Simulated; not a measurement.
Results of a calculation; reference values are marked as such.
Question: The mean radii <r> (bohr) of the occupied orbitals of an atom or ion are listed with their occupations. Code: a radial shooting solver on a logarithmic mesh with Libxc functionals. Model: Dirac Kohn-Sham, PBE, spin-unpolarised, spherical densities, finite nucleus; Fermi nuclear charge, rms radius of each element as measured or else 0.836 A^(1/3) + 0.57 fm.

orbital  occ.      <r>
1s1/2       2  0.01529
2s1/2       2  0.06359
2p1/2       2  0.05196
2p3/2       4  0.06125
3s1/2       2   0.1653
3p1/2       2   0.1559
3p3/2       4   0.1728
3d3/2       4   0.1497
3d5/2       6   0.1548
4s1/2       2   0.3627
4p1/2       2   0.3627
4p3/2       4   0.3975
4d3/2       4   0.3987
4d5/2       6   0.4095
4f5/2       6   0.4107
4f7/2       8   0.4163
5s1/2       2   0.7672
5p1/2       2   0.8014
5p3/2       4   0.8693
5d3/2       4   0.9653

Name the element and its charge. Open shells, if any, fill j = l - 1/2 first.

Answer: Z = 85, astatine, charge +13: At13+ in [Xe] 4f14 5d4. The 1s radius gives Z: for a bare nucleus <r> = (2 gamma + 1)/(2Z) with gamma = sqrt(1 - (Z/c)^2), 0.01511 bohr for Z = 85, and screening makes it slightly larger (0.01529 here). The occupations add up to 72, and the charge is Z minus that.

The calculation behind this took 0.18 s on one thread (processor not recorded).
